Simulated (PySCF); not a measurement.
Constitutional and geometric isomers with formula H6Si3. All species are isolated molecules in the gas phase. Strings in code marks are SMILES.

Quantity: vertical ionisation energy (energy after one electron is removed minus that of the parent at the parent's geometry), in eV.

Level 1: CAM-B3LYP-D3(BJ)/def2-TZVP (PySCF)
Level 2: TPSSh-D3(BJ)/def2-TZVP // CAM-B3LYP-D3(BJ)/def2-TZVP (PySCF)
Level 3: B3LYP/6-31G* // CAM-B3LYP-D3(BJ)/def2-TZVP (PySCF)
Level 4: minus the HOMO energy of CAM-B3LYP-D3(BJ)/def2-TZVP (PySCF)

```csv
species,level 1,level 2,level 3,level 4
`[SiH2]1[SiH2][SiH2]1`,8.84,8.78,8.81,8.11
`[SiH2]=[SiH][SiH3]`,7.77,7.79,7.81,7.05
```
